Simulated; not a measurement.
One change: `CO[SiH](F)SC` becomes `CO[Si](F)(Cl)SC`.

PBE0-D4/def2-TZVP geometries, multiplicity 1. Each molecule was computed in one conformer, which needn't be the lowest.

```json
{"property": "LUMO energy (PBE/def2-TZVPP) / eV", "`CO[SiH](F)SC`": "-0.83"}
{"property": "LUMO energy (PBE0/def2-TZVPP) / eV", "`CO[SiH](F)SC`": "0.11"}
{"property": "size of the dipole moment (ωB97M-V/def2-TZVPP) / D", "`CO[SiH](F)SC`": "0.87"}
{"property": "LUMO energy (ωB97M-V/def2-TZVPP) / eV", "`CO[SiH](F)SC`": "1.93"}
{"property": "HOMO energy (PBE0/def2-TZVPP) / eV", "`CO[SiH](F)SC`": "-7.20"}
{"property": "HOMO–LUMO gap (B3LYP/def2-TZVPP) / eV", "`CO[SiH](F)SC`": "6.82"}
```

Question: What does the change do to each property? (An estimate is asked.)

Answer: the program gave:
| property | `CO[Si](F)(Cl)SC` | shift |
| --- | --- | --- |
| LUMO energy (PBE/def2-TZVPP) / eV | -0.92 | -0.09 |
| LUMO energy (PBE0/def2-TZVPP) / eV | 0.03 | -0.08 |
| size of the dipole moment (ωB97M-V/def2-TZVPP) / D | 1.74 | 0.87 |
| LUMO energy (ωB97M-V/def2-TZVPP) / eV | 1.93 | 0.00 |
| HOMO energy (PBE0/def2-TZVPP) / eV | -7.39 | -0.19 |
| HOMO–LUMO gap (B3LYP/def2-TZVPP) / eV | 6.93 | 0.11 |

With PBE0 the HOMO falls by 0.19 eV and the LUMO falls by 0.08 eV, so the gap widens by about 0.11 eV. PBE moves the HOMO by -0.19 eV and ωB97M-V by -0.19 eV. Dipoles are sizes alone; their direction can turn.

B3LYP here is the variant with VWN-RPA as its local correlation; programs differ in this.

Positive LUMOs are unbound, so they and the gaps depend on the basis.

Wall-clock times of runs on species here (13 atoms): PBE0-D4/def2-TZVPP single point (2 runs), 3.1 to 3.3 s each; wB97M-V/def2-TZVPP single point (2 runs), 4.5 to 5.5 s each; PBE0-D4/def2-TZVP relaxation (2 runs), 32 to 65 s each. They ran on one NVIDIA H100 GPU, with 2 threads of AMD EPYC 7R13. The hosts and some GPUs were shared with other jobs. The program was a development build.
